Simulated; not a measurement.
The numbers below are computed, except where a source is named.
Species: Hg+. Configuration: [Xe] 4f14 5d9 6s1 6p1 (not the ground configuration). Level of theory: scalar-relativistic Kohn-Sham, r2SCAN, spin-polarised, spherical densities, finite nucleus; open shells are filled with parallel spins first (spin-orbit coupling, left out, can overturn this in heavy ions); meta-GGA in the generalised Kohn-Sham scheme; Fermi nuclear charge, rms radius 5.4648 fm (a radial shooting solver on a logarithmic mesh with Libxc functionals).

Normalised radial functions P(r) = r R(r), r in bohr:

```
   r/bohr * 4f down, o 5p up, + 6p up (the largest magnitude, 1.48, reaches the edge; | marks zero, & curves that meet)
 0.001365                             &
 0.002171                             &
 0.003453                             &
 0.005535                             &o
 0.008804                             &o
    0.014                             *+ o
  0.02227                             *+  o
  0.03542                             * +   o
  0.05678                             |& o
   0.0903                         o  +|   *
   0.1436                      o    + |         *
   0.2284                             |+ o                 *
   0.3633                             |  +       o               *
   0.5778                      o    + |                    *
   0.9263        o               +    |        *
    1.473                 o           | * +
    2.343                           o *          +
    3.726                             &        +
    5.926                             &  +
    9.501                             &
```

4f down: eigenvalue -111.50 eV, 0 radial nodes, <r> = 0.482 bohr, 90 % of the charge inside 0.770 bohr. 5p up: eigenvalue -83.035 eV, 3 radial nodes at r = 0.0716, 0.207, 0.505 bohr, <r> = 1.04 bohr, 90 % of the charge inside 1.50 bohr. 6p up: eigenvalue -9.742 eV, 4 radial nodes at r = 0.0715, 0.205, 0.492, 1.26 bohr, <r> = 3.12 bohr, 90 % of the charge inside 4.59 bohr.

Timing: the run behind this needed 0.36 s (wall time) on one thread (processor not recorded).
